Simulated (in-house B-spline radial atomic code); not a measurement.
Successive ionisation energies of francium; each step leads to the configuration of the next row (after the last: [Kr] 4d10 4f5/2(6) 4f7/2(7)). Dirac energy differences include first-order Breit, QED and recoil terms. NIST's values go from ground level to ground level; the uncertainty of those that are theory runs from under 0.1 % in few-electron ions to several per cent in heavy many-electron ones. Computed with a B-spline radial code for spherical atoms: Dirac-Hartree-Fock, jj configuration that fills j = l - 1/2 first, finite nuclei.

A number in brackets counts the electrons of a j subshell.

```csv
ion,configuration,ionisation energy (eV),tabulated value (eV),tabulated kind,computed minus tabulated (eV),highest orbital,largest mean radius (bohr)
Fr18+,[Xe] 4f14 5d3/2(1),400.1,400,tabulated theory,0.1,5d3/2,0.8704
Fr19+,[Xe] 4f14,511.8,530,tabulated theory,-18.2,5p3/2,0.79892
Fr20+,[Kr] 4d10 4f14 5s2 5p1/2(2) 5p3/2(3),540.3,560,tabulated theory,-19.7,5p3/2,0.79166
Fr21+,[Kr] 4d10 4f14 5s2 5p1/2(2) 5p3/2(2),569.1,590,tabulated theory,-20.9,5p3/2,0.78504
Fr22+,[Kr] 4d10 4f14 5s2 5p1/2(2) 5p3/2(1),?,?,tabulated theory,?,?,?
Fr23+,[Kr] 4d10 4f14 5s2 5p1/2(2),672.8,690,tabulated theory,-17.2,5p1/2,0.71988
Fr24+,[Kr] 4d10 4f14 5s2 5p1/2(1),?,?,tabulated theory,?,?,?
Fr25+,[Kr] 4d10 4f14 5s2,?,?,tabulated theory,?,?,?
Fr26+,[Kr] 4d10 4f14 5s1,823.6,850,tabulated theory,-26.4,5s1/2,0.68491
Fr27+,[Kr] 4d10 4f14,960.0,910,tabulated theory,50.0,4f7/2,0.38621
```

Task: Fill in the row of Fr22+.

Result: ionisation energy (eV): 598.2; tabulated value (eV): 620; computed minus tabulated (eV): -21.8; highest orbital: 5p3/2; largest mean radius (bohr): 0.77859.

Task: Fill in the row of Fr24+.

Result: ionisation energy (eV): 705.8; tabulated value (eV): 720; computed minus tabulated (eV): -14.2; highest orbital: 5p1/2; largest mean radius (bohr): 0.71374.

Task: Fill in the row of Fr25+.

Result: ionisation energy (eV): 789.1; tabulated value (eV): 810; computed minus tabulated (eV): -20.9; highest orbital: 5s1/2; largest mean radius (bohr): 0.69002.

Time and hardware: 11 timed runs behind this took 0.86 to 3 s of wall time each (median 1.1 s), on one thread (processor not recorded).
